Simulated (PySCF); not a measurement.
CaCl2, charge +1, doublet, at a GFN2-xTB geometry (such geometries of metal compounds can be far from the true shape) (a state made from the parent by changing its charge; the spin is typed, not shown lowest); PBE/def2-SVP, IEF-PCM(n-hexane) (PySCF).

Input for PySCF:
```python
from pyscf import gto, scf, dft, solvent

mol = gto.M(
    atom='''
Ca    0.721741   -0.855019    0.543995
Cl    0.570222    0.732064   -1.279703
Cl   -1.419329    0.273841    0.639709
''',
    basis='def2-svp',
    charge=1,
    spin=1,
    verbose=4,
)

mf = dft.UKS(mol)
mf.xc = 'pbe'
mf = mf.PCM()
mf.with_solvent.method = 'IEF-PCM'
mf.with_solvent.eps = 1.8819
mf.with_solvent.lebedev_order = 11
mf.kernel()
mf.analyze()
```

What the program printed (banner, timings and long lists left out):

```
PySCF version 2.14.0

[INPUT] verbose = 4
[INPUT] num. atoms = 3
[INPUT] num. electrons = 53
[INPUT] charge = 1
[INPUT] spin (= nelec alpha-beta = 2S) = 1
[INPUT] symmetry False subgroup None
[INPUT] Mole.unit = angstrom
[INPUT] Symbol           X                Y                Z      unit          X                Y                Z       unit  Magmom
[INPUT]  1 Ca     0.721741000000  -0.855019000000   0.543995000000 AA    1.363892822870  -1.615751741299   1.028001563133 Bohr   0.0
[INPUT]  2 Cl     0.570222000000   0.732064000000  -1.279703000000 AA    1.077563410202   1.383400465654  -2.418288190784 Bohr   0.0
[INPUT]  3 Cl    -1.419329000000   0.273841000000   0.639709000000 AA   -2.682143090653   0.517484491677   1.208874809419 Bohr   0.0

nuclear repulsion = 203.127031308609
number of shells = 26
number of NR pGTOs = 133
number of NR cGTOs = 60
basis = def2-svp
ecp = {}

******** <class 'pyscf.solvent._attach_solvent.PCMUKS'> ********
method = PCMUKS
initial guess = minao
damping factor = 0
level_shift factor = 0
DIIS = <class 'pyscf.scf.diis.CDIIS'>
diis_start_cycle = 1
diis_space = 8
diis_damp = 0
SCF conv_tol = 1e-09
SCF conv_tol_grad = None
SCF max_cycles = 50
direct_scf = True
direct_scf_tol = 1e-13
number electrons alpha = 27  beta = 26
XC library pyscf.dft.libxc version 7.1.2
    S. Lehtola, C. Steigemann, M. J. T. Oliveira, and M. A. L. Marques,  SoftwareX 7, 1–5 (2018)
XC functionals = pbe
    J. P. Perdew, K. Burke, and M. Ernzerhof,  Phys. Rev. Lett. 77, 3865 (1996)
    J. P. Perdew, K. Burke, and M. Ernzerhof,  Phys. Rev. Lett. 78, 1396 (1997)
    J. P. Perdew, K. Burke, and M. Ernzerhof,  Phys. Rev. Lett. 77, 3865 (1996)
    J. P. Perdew, K. Burke, and M. Ernzerhof,  Phys. Rev. Lett. 78, 1396 (1997)
radial grids:
    Treutler-Ahlrichs [JCP 102, 346 (1995); DOI:10.1063/1.469408] (M4) radial grids

becke partition: Becke, JCP 88, 2547 (1988); DOI:10.1063/1.454033
pruning grids: <function nwchem_prune>
grids dens level: 3
symmetrized grids: False
atomic radii adjust function: <function treutler_atomic_radii_adjust>
small_rho_cutoff = 0
******** <class 'pyscf.solvent.pcm.PCM'> (In testing) ********

WARN: PCM is an experimental feature. It is still in testing.
Features and APIs may be changed in the future.

lebedev_order = 11 (50 grids per sphere)
eps = 1.8819
frozen = False
Set gradient conv threshold to 3.16228e-05
tot grids = 58184
PCM E_diel = -0.000379158315639552
Solvent Energy = -0.000379158315639552
init E= -1597.1234976647

PCM E_diel = -0.0513677760055274
Solvent Energy = -0.0513677760055274
cycle= 1 E= -1596.87552613956  delta_E= 0.248  |g|= 0.143  |ddm|= 1.92
PCM E_diel = -0.0422928980801472
Solvent Energy = -0.0422928980801472
cycle= 2 E= -1596.85294238607  delta_E= 0.0226  |g|= 0.233  |ddm|= 0.576
PCM E_diel = -0.0475334759316999
Solvent Energy = -0.0475334759316999
cycle= 3 E= -1596.8924460563  delta_E= -0.0395  |g|= 0.0196  |ddm|= 0.348
PCM E_diel = -0.0470499458722971
Solvent Energy = -0.0470499458722971
cycle= 4 E= -1596.89262611369  delta_E= -0.00018  |g|= 0.0085  |ddm|= 0.0287
PCM E_diel = -0.0472119798898953
Solvent Energy = -0.0472119798898953
cycle= 5 E= -1596.89266961104  delta_E= -4.35e-05  |g|= 0.00187  |ddm|= 0.0102
PCM E_diel = -0.0472204141613182
Solvent Energy = -0.0472204141613182
cycle= 6 E= -1596.89266858789  delta_E= 1.02e-06  |g|= 0.00216  |ddm|= 0.00544
PCM E_diel = -0.0472233372689499
Solvent Energy = -0.0472233372689499
cycle= 7 E= -1596.89267217289  delta_E= -3.58e-06  |g|= 0.000332  |ddm|= 0.00332
PCM E_diel = -0.0472202949433579
Solvent Energy = -0.0472202949433579
cycle= 8 E= -1596.89267224634  delta_E= -7.34e-08  |g|= 4e-05  |ddm|= 0.000398
PCM E_diel = -0.0472191397475004
Solvent Energy = -0.0472191397475004
cycle= 9 E= -1596.89267224782  delta_E= -1.48e-09  |g|= 5.81e-06  |ddm|= 7.58e-05
PCM E_diel = -0.0472192369488662
Solvent Energy = -0.0472192369488662
cycle= 10 E= -1596.89267224784  delta_E= -1.89e-11  |g|= 1.81e-06  |ddm|= 9.57e-06
PCM E_diel = -0.0472192433318111
Solvent Energy = -0.0472192433318111
Extra cycle  E= -1596.89267224784  delta_E= -7.28e-12  |g|= 1.32e-06  |ddm|= 3.78e-06
converged SCF energy = -1596.89267224784  <S^2> = 0.75204262  2S+1 = 2.0020416
**** SCF Summaries ****
Total Energy =                       -1596.892672247842484
Nuclear Repulsion Energy =             203.127031308609048
One-electron Energy =                -2593.260316769713427
Two-electron Energy =                  793.287832456593605
Two-electron Coulomb Energy =          885.157493524123197
DFT Exchange-Correlation Energy =      -91.869661067529535
**** MO energy ****
                             alpha | beta                alpha | beta
MO #1   energy= -144.453926460581  | -144.453940574787  occ= 1 | 1
MO #2   energy= -100.76039591977   | -100.757264377095  occ= 1 | 1
MO #3   energy= -100.760366109903  | -100.75723714227   occ= 1 | 1
MO #4   energy= -15.1978958696564  | -15.1979436864685  occ= 1 | 1
MO #5   energy= -12.402857322286   | -12.4028968246162  occ= 1 | 1
MO #6   energy= -12.4020094228163  | -12.4020504747064  occ= 1 | 1
MO #7   energy= -12.4018542790318  | -12.4019017400358  occ= 1 | 1
MO #8   energy= -9.2940441011774   | -9.29106860302945  occ= 1 | 1
MO #9   energy= -9.2940268693189   | -9.29105372334246  occ= 1 | 1
MO #10  energy= -7.1255434256943   | -7.1171197374647   occ= 1 | 1
MO #11  energy= -7.1254933522606   | -7.11707866930387  occ= 1 | 1
MO #12  energy= -7.11566113899382  | -7.11363762925758  occ= 1 | 1
MO #13  energy= -7.11564274864463  | -7.11362262299444  occ= 1 | 1
MO #14  energy= -7.11388709633435  | -7.11190184952955  occ= 1 | 1
MO #15  energy= -7.11388147203417  | -7.11189359468561  occ= 1 | 1
MO #16  energy= -1.83333245496373  | -1.83358857391355  occ= 1 | 1
MO #17  energy= -1.15590578641205  | -1.15597675738683  occ= 1 | 1
MO #18  energy= -1.15337900727032  | -1.15365127379489  occ= 1 | 1
MO #19  energy= -1.15221664438694  | -1.15241033410589  occ= 1 | 1
MO #20  energy= -0.855890517468672 | -0.836475589504138 occ= 1 | 1
MO #21  energy= -0.833103426880784 | -0.813647608811484 occ= 1 | 1
MO #22  energy= -0.466702695916902 | -0.438615812784583 occ= 1 | 1
MO #23  energy= -0.423204089715298 | -0.411498341232275 occ= 1 | 1
MO #24  energy= -0.414352346116647 | -0.406567540196518 occ= 1 | 1
MO #25  energy= -0.411749361622459 | -0.40400916755322  occ= 1 | 1
MO #26  energy= -0.386946477117675 | -0.378768293024409 occ= 1 | 1
MO #27  energy= -0.377623950616303 | -0.339390699654858 occ= 1 | 0
MO #28  energy= -0.191832280412045 | -0.191761292037845 occ= 0 | 0
MO #29  energy= -0.165325311594932 | -0.165279707059858 occ= 0 | 0
MO #30  energy= -0.164731095460229 | -0.164750207464577 occ= 0 | 0
MO #31  energy= -0.163317727392018 | -0.161945881579572 occ= 0 | 0
MO #32  energy= -0.15732077670732  | -0.157438574616521 occ= 0 | 0
MO #33  energy= -0.147442392134724 | -0.14606444279069  occ= 0 | 0
MO #34  energy= -0.0852162715361306 | -0.0850201334913179 occ= 0 | 0
MO #35  energy= -0.0381763088059321 | -0.0376252040728573 occ= 0 | 0

To work with the spin densities directly, `use mulliken_meta_spin()` only printing them here.

 ** Mulliken spin pop alpha/beta on meta-lowdin orthogonal AOs **
 ** Mulliken Spin Density (per AO)  **
spin_pop of  0 Ca 1s       -0.00000
spin_pop of  0 Ca 2s       -0.00000
spin_pop of  0 Ca 3s       -0.00000
spin_pop of  0 Ca 4s       -0.00383
spin_pop of  0 Ca 5s       -0.00029
spin_pop of  0 Ca 2px       0.00000
spin_pop of  0 Ca 2py      -0.00000
spin_pop of  0 Ca 2pz       0.00000
spin_pop of  0 Ca 3px       0.00000
spin_pop of  0 Ca 3py      -0.00000
spin_pop of  0 Ca 3pz       0.00000
spin_pop of  0 Ca 4px       0.00120
spin_pop of  0 Ca 4py      -0.00039
spin_pop of  0 Ca 4pz       0.00098
spin_pop of  0 Ca 3dxy     -0.00169
spin_pop of  0 Ca 3dyz     -0.00036
spin_pop of  0 Ca 3dz^2    -0.00071
spin_pop of  0 Ca 3dxz     -0.00290
spin_pop of  0 Ca 3dx2-y2   -0.00080
spin_pop of  0 Ca 4dxy     -0.00070
spin_pop of  0 Ca 4dyz     -0.00020
spin_pop of  0 Ca 4dz^2    -0.00067
spin_pop of  0 Ca 4dxz     -0.00145
spin_pop of  0 Ca 4dx2-y2   -0.00068
spin_pop of  1 Cl 1s        0.00000
spin_pop of  1 Cl 2s       -0.00000
spin_pop of  1 Cl 3s        0.00149
spin_pop of  1 Cl 4s       -0.00014
spin_pop of  1 Cl 2px       0.00002
spin_pop of  1 Cl 2py      -0.00000
spin_pop of  1 Cl 2pz       0.00001
spin_pop of  1 Cl 3px       0.35733
spin_pop of  1 Cl 3py       0.00362
spin_pop of  1 Cl 3pz       0.14322
spin_pop of  1 Cl 4px       0.00011
spin_pop of  1 Cl 4py      -0.00002
spin_pop of  1 Cl 4pz      -0.00001
spin_pop of  1 Cl 3dxy     -0.00002
spin_pop of  1 Cl 3dyz      0.00008
spin_pop of  1 Cl 3dz^2     0.00006
spin_pop of  1 Cl 3dxz     -0.00001
spin_pop of  1 Cl 3dx2-y2    0.00013
spin_pop of  2 Cl 1s        0.00000
spin_pop of  2 Cl 2s       -0.00000
spin_pop of  2 Cl 3s        0.00150
spin_pop of  2 Cl 4s       -0.00014
spin_pop of  2 Cl 2px       0.00001
spin_pop of  2 Cl 2py       0.00000
spin_pop of  2 Cl 2pz       0.00002
spin_pop of  2 Cl 3px       0.13477
spin_pop of  2 Cl 3py       0.06429
spin_pop of  2 Cl 3pz       0.30586
spin_pop of  2 Cl 4px      -0.00003
spin_pop of  2 Cl 4py       0.00002
spin_pop of  2 Cl 4pz       0.00008
spin_pop of  2 Cl 3dxy      0.00002
spin_pop of  2 Cl 3dyz      0.00015
spin_pop of  2 Cl 3dz^2     0.00010
spin_pop of  2 Cl 3dxz     -0.00005
spin_pop of  2 Cl 3dx2-y2    0.00002
 ** Mulliken Spin Density (per atom)  **
spin density of  0 Ca =     -0.01249
spin density of  1 Cl =      0.50586
spin density of  2 Cl =      0.50663
 ** Mulliken pop alpha/beta on meta-lowdin orthogonal AOs **
 ** Mulliken pop       alpha | beta **
In total            27.00000 | 26.00000
 ** Mulliken atomic charges   ( Nelec_alpha | Nelec_beta ) **
charge of  0Ca =      1.60033  (     9.19359      9.20608 )
charge of  1Cl =     -0.30056  (     8.90321      8.39735 )
charge of  2Cl =     -0.29977  (     8.90320      8.39657 )

WARN: System has nonzero charge 1; the dipole moment is origin-dependent.
Location of origin: [0. 0. 0.]

Dipole moment(X, Y, Z, Debye):  5.53406, -6.56486,  4.17520
```
